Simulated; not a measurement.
Species: neutral livermorium. Configuration: [Rn] 5f14 6d9 7s2 7p5 (a chosen configuration; the ground configuration is not known).

Calculated with a radial shooting solver on a logarithmic mesh with Libxc functionals: scalar-relativistic Kohn-Sham, LDA (Slater exchange, Perdew-Wang correlation), spin-unpolarised, spherical densities, finite nucleus; Fermi nuclear charge, rms radius 6.12 fm (estimated from 0.836 A^(1/3) + 0.57 fm).

Energy parts (Ry):
| part | energy |
|---|---|
| total | -103239.5127 |
| kinetic | 141283.4978 |
| electron-nucleus | -279283.5611 |
| Hartree | 36173.4325 |
| exchange-correlation | -1412.8819 |

Orbitals (lengths in bohr, moments of r in powers of bohr):
| orbital | occ. | eigenvalue (Ry) | <r^4> |
|---|---|---|---|
| 1s | 2 | -15570.45 | 4.928e-08 |
| 2s | 2 | -3229.203 | 5.836e-06 |
| 2p | 6 | -2360.403 | 7.703e-06 |
| 3s | 2 | -873.9596 | 0.0002101 |
| 3p | 6 | -643.4218 | 0.0003328 |
| 3d | 10 | -513.8112 | 0.0002726 |
| 4s | 2 | -254.9975 | 0.003900 |
| 4p | 6 | -180.5275 | 0.006679 |
| 4d | 10 | -131.3380 | 0.008153 |
| 4f | 14 | -87.04076 | 0.007230 |
| 5s | 2 | -69.35798 | 0.05456 |
| 5p | 6 | -44.24931 | 0.1038 |
| 5d | 10 | -26.05515 | 0.1736 |
| 6s | 2 | -14.40822 | 0.8519 |
| 5f | 14 | -9.60236 | 0.3585 |
| 6p | 6 | -7.26681 | 2.109 |
| 6d | 9 | -2.20055 | 7.317 |
| 7s | 2 | -1.75050 | 24.63 |
| 7p | 5 | -0.46284 | 147.3 |

The highest occupied level is 7p at -6.297 eV. The electron density at the nucleus is 5.886e+07 e/bohr^3 (large components only).

The run behind this took 0.24 s of wall time on one thread (processor not recorded).
